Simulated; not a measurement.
Consider the ligand exchange at the In–C bond: `C[CH2][In]([F])[SH]` + `CNC` → `C[N](C)[In]([F])[SH]` + `CC`.

Gas-phase electronic energies from the program, PBE0-D4/def2-TZVP geometries. CCSD(T)/CBS adds triple-zeta CCSD(T) − MP2 to the extrapolated MP2 energy (def2 sets, frozen cores). This one scheme is used for every species. Functionals use def2-TZVPP. def2 core potentials past Kr. For In outer-core shells are correlated without core-valence functions, which leaves a few kJ/mol of doubt a bond. One conformer a species, not always the lowest.

`C[CH2][In]([F])[SH]`:

Z-matrix (Å, degrees):
```
C
C 1 1.520
H 1 1.093 2 112.1
H 1 1.094 2 110.8 3 -119.6
H 1 1.093 2 112.1 3 120.8
In 2 2.146 1 114.7 3 -60.4
H 2 1.093 1 111.8 3 59.9
H 2 1.093 1 111.8 3 179.4
S 6 2.375 2 134.0 1 -0.1
F 6 1.960 2 117.7 1 179.8
H 9 1.344 6 93.1 2 -0.0
```

`CNC`:

```xyz
10

C     0.253   -0.924   -0.737
N     0.366    0.472   -0.384
C    -0.466    0.834    0.740
H     0.940   -1.160   -1.552
H    -0.762   -1.128   -1.092
H     0.454   -1.616    0.099
H     1.331    0.698   -0.183
H    -1.519    0.724    0.465
H    -0.302    1.881    1.004
H    -0.295    0.219    1.641
```

`C[N](C)[In]([F])[SH]`:

Z-matrix (Å, degrees):
```
C
N 1 1.439
H 1 1.093 2 111.5
H 1 1.100 2 111.5 3 -120.1
H 1 1.100 2 111.6 3 120.1
C 2 1.441 1 114.0 3 180.0
In 2 1.987 1 124.3 3 -0.6
H 6 1.100 2 111.4 1 59.8
H 6 1.092 2 111.0 1 180.0
H 6 1.100 2 111.4 1 -59.9
F 7 1.956 2 111.9 1 -179.6
S 7 2.356 2 132.6 1 0.6
H 12 1.345 7 91.4 2 179.9
```

`CC`:

```xyz
8

C     0.675    0.336   -0.087
C    -0.675   -0.336    0.087
H     1.276    0.267    0.823
H     1.249   -0.125   -0.895
H     0.565    1.396   -0.328
H    -1.276   -0.267   -0.823
H    -1.249    0.125    0.895
H    -0.565   -1.396    0.328
```

(1) Is it downhill or uphill in electronic energy at CCSD(T)/CBS, and by how much? (An estimate is asked.)

(2) What do these levels give: PBE0-D4, PBE, r2SCAN, HF/def2-TZVPP, CCSD/def2-TZVPP, MP2/CBS(def2)? (Best estimate.)

Largest T1 diagnostic among the species: 0.015.

Answers

(1) The calculation gave: Downhill: ΔE = -0.26 eV.

(2) The calculation gave: PBE0-D4 -0.17, PBE -0.15, r2SCAN -0.21, HF/def2-TZVPP -0.22, CCSD/def2-TZVPP -0.23, MP2/CBS(def2) -0.27 eV.

The D4 term adds −0.04 eV with B3LYP and −0.02 eV with PBE0; it sums over pairs of atoms, weighted by their polarisabilities, and B3LYP, whose exchange is more repulsive, gets the larger term.

B3LYP here is the variant with VWN-RPA as its local correlation; programs differ in this.

Wall-clock times of runs on species here (8 to 13 atoms): PBE0-D4/def2-TZVPP single point (4 runs), 0.65 to 7 s each on 2 to 4 threads, plus one NVIDIA H100 GPU for one of the runs; CCSD(T)/def2-TZVPP single point (4 runs), 6 s to 9.9 min each on 2 to 4 threads, plus one NVIDIA H100 GPU for one of the runs; PBE0-D4/def2-TZVP relaxation (4 runs), 2.7 s to 4.1 min each on 2 to 4 threads, plus one NVIDIA H100 GPU for one of the runs; PBE0-D4/def2-TZVP vibrational analysis (3 runs), 20 s to 6.2 min each on 2 to 4 threads. The processor was AMD EPYC 7R13 (where recorded). Some hosts and some GPUs were shared with other jobs. The program was a development build.
